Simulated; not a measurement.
The numbers below are computed, except where a source is named.
Species: La13+. Configuration: [Kr] 4d8 (the NIST ground configuration).

Code: a radial shooting solver on a logarithmic mesh with Libxc functionals. Model: scalar-relativistic Kohn-Sham, revPBE, spin-unpolarised, spherical densities, point nucleus.

Energy parts (eV):
total: -229677.27
kinetic: 243037.84
electron-nucleus: -545387.18
Hartree: 77988.48
exchange-correlation: -5316.41

Orbitals (lengths in bohr, moments of r in powers of bohr; r(max) is where P^2 peaks):
orbital  occ.  eigenvalue (eV)      <r^2>   r(max)
1s          2        -38997.42  0.0008535  0.01607
2s          2        -6410.307    0.01361  0.09092
2p          6        -5770.085    0.01084  0.07312
3s          2        -1554.992    0.09257   0.2601
3p          6        -1350.531    0.09253   0.2545
3d         10        -1057.667    0.07914   0.2097
4s          2        -489.1476     0.4622   0.6026
4p          6        -420.9986     0.5123   0.6270
4d          8        -321.7292     0.5963   0.6539

The highest occupied level is 4d at -321.73 eV. The density falls to 0.001 e/bohr^3 at r = 1.86 bohr. Summed over all electrons, <r^2> = 10.39 bohr^2, which gives a Langevin (diamagnetic) susceptibility term of -8.23 x 10^-6 cm^3/mol. For comparison, the ionisation energy in NIST's Atomic Spectra Database is 332 eV (theoretical). In exact Kohn-Sham theory the highest level is minus the ionisation energy, but local and semilocal functionals leave it too shallow, through self-interaction and a potential that decays too fast; potentials with the right tail come closer.

Run on one thread of a shared host, so times are rough (Arm Neoverse N1): 0.14 s of CPU time, 0.14 s wall, 14 iterations on 2476 mesh points.

Beside tabulated values, note that spin-unpolarised runs miss the spin-polarisation part of the exchange energy of open shells.
